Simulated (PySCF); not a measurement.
Match each property card to its molecule.

Structures:
1. `FP(F)(F)(F)F`
2. `C=C[CH2][GeH2][SiH3]`
3. `[CH2]1[AlH2-][N+](C)(C)[C@H](OC)C1`
4. `c1ccc(B(F)F)cc1Cl`

Card P (geometry PBE0-D3(BJ)/def2-SVP):
- Rotational constants A, B, C: 3.604, 3.034, 3.033 GHz
- Static isotropic polarisability (CAM-B3LYP/def2-SVPD): 26.5 au
- Isotropic shieldings of nuclei other than C and H, by class (GIAO KT3/pcSseg-2): 217 (2 F), 226 (3 F), 377 (1 P) ppm
- Core binding energies (ΔSCF SCAN, pcX-2 on the ionised atom, pcseg-1 elsewhere, spin-free X2C, 2p3/2 from a spin–orbit splitting computed afterwards within the 2p shell): P2p3/2 144.4, F1s 694.2 (×2), F1s 695.1 (×3), P1s 2159.1 eV
- Lowest triplet excitation (Tamm–Dancoff) (TDA CAM-B3LYP/def2-SVPD): 9.69 eV
- HOMO energy (CAM-B3LYP/def2-SVPD): -13.97 eV
- Vertical ionisation energy (ΔSCF CAM-B3LYP/def2-SVPD): 15.41 eV

Card Q (geometry PBE0-D3(BJ)/def2-SVP):
- Rotational constants A, B, C: 1.661, 1.289, 1.034 GHz
- Static isotropic polarisability (CAM-B3LYP/def2-SVPD): 112.0 au
- Vertical ionisation energy (ΔSCF CAM-B3LYP/def2-SVPD): 8.74 eV
- HOMO energy (CAM-B3LYP/def2-SVPD): -8.08 eV
- Point group: C1

Card R (geometry PBE0-D3(BJ)/def2-SVP):
* Rotational constants A, B, C: 3.433, 1.436, 1.125 GHz
* Static isotropic polarisability (CAM-B3LYP/def2-SVPD): 101.8 au
* HOMO energy (CAM-B3LYP/def2-SVPD): -8.39 eV
* Dipole moment (CAM-B3LYP/def2-SVPD): 0.46 D
* 13C chemical shifts (computed TMS as zero) by class (GIAO HF/pcSseg-2): 148.4 (1 C), 120.7 (1 C), 14.2 (1 C) ppm
* Core binding energies (ΔSCF SCAN, pcX-2 on the ionised atom, pcseg-1 elsewhere, spin-free X2C, 2p3/2 from a spin–orbit splitting computed afterwards within the 2p shell): Si2p3/2 106.5, C1s 289.9, C1s 290.4, C1s 290.6, Si1s 1846.2 eV

Card S (geometry PBE0-D3(BJ)/def2-SVP):
* Rotational constants A, B, C: 2.150, 0.646, 0.496 GHz
* Static isotropic polarisability (CAM-B3LYP/def2-SVPD): 95.3 au
* Vertical ionisation energy (ΔSCF CAM-B3LYP/def2-SVPD): 9.45 eV
* Strongest line among the 10 lowest singlet transitions (TDDFT CAM-B3LYP/def2-SVPD): S3 at 6.44 eV (193 nm, f = 0.712)
* Isotropic shieldings of nuclei other than C and H, by class (GIAO B97-2/pcSseg-1): 78 (1 B), 270 (2 F), 705 (1 Cl) ppm
* Lowest triplet excitation (Tamm–Dancoff) (TDA CAM-B3LYP/def2-SVPD): 3.78 eV
* HOMO energy (CAM-B3LYP/def2-SVPD): -8.75 eV

Each SMILES stands for a single optimised conformer of the isolated species, non-relativistic unless stated; the electronic structure was computed with PySCF and density fitting. NMR classes are plain means over equivalent atoms (diastereotopic ones count apart unless rotation or inversion swaps them), as if these changed places fast.

**Question.** Which card belongs to which structure?

**Answer.** P = 1, Q = 3, R = 2, S = 4. What ties each card to its structure:
- 1 (card P), PF5, monoisotopic mass 126.0 u, 6 heavy atoms: core lines of F and P; a prolate symmetric top (constants that symmetry makes equal differ by optimisation noise) with C = 3.033 GHz, the highest such constant on the cards; polarisability 26.5 au for 60 electrons, the smallest shown.
- 2 (card R), C3H10GeSi, monoisotopic mass 148.0 u, 5 heavy atoms: 3 C in 3 classes; core lines of C and Si; the least shielded carbon (148.4 ppm) is an alkene CH carbon; an asymmetric top with C = 1.125 GHz; polarisability 101.8 au for 74 electrons; dipole 0.46 D. NMR values of atoms bound to Ge lack the spin–orbit term that these neighbours bring.
- 3 (card Q), C6H16AlNO, monoisotopic mass 145.1 u, 9 heavy atoms: an asymmetric top with C = 1.034 GHz; polarisability 112.0 au for 80 electrons, the largest shown.
- 4 (card S), C6H4BClF2, monoisotopic mass 160.0 u, 10 heavy atoms: an asymmetric top with C = 0.496 GHz, the lowest such constant on the cards; polarisability 95.3 au for 80 electrons.

Timing: 13 timed runs behind this (inputs of 6 to 25 atoms) took 17 s to 17 min of wall time each (median 60 s), on one thread of various Arm Neoverse processors. Of these: KT3/pcSseg-2 NMR shielding (6 atoms), 23 s; B97-2/pcSseg-1 NMR shielding (14 atoms), 29 s; HF/pcSseg-2 NMR shielding (15 atoms), 49 s; PBE0-D3(BJ)/def2-SVP geometry optimisation (4 runs, 6 to 25 atoms), 32 s to 17 min each; TDDFT CAM-B3LYP/def2-SVPD (4 runs, 6 to 25 atoms), 83 s to 16 min each. The times give a sense of scale, and aren't a controlled comparison. The hosts were shared with other jobs.
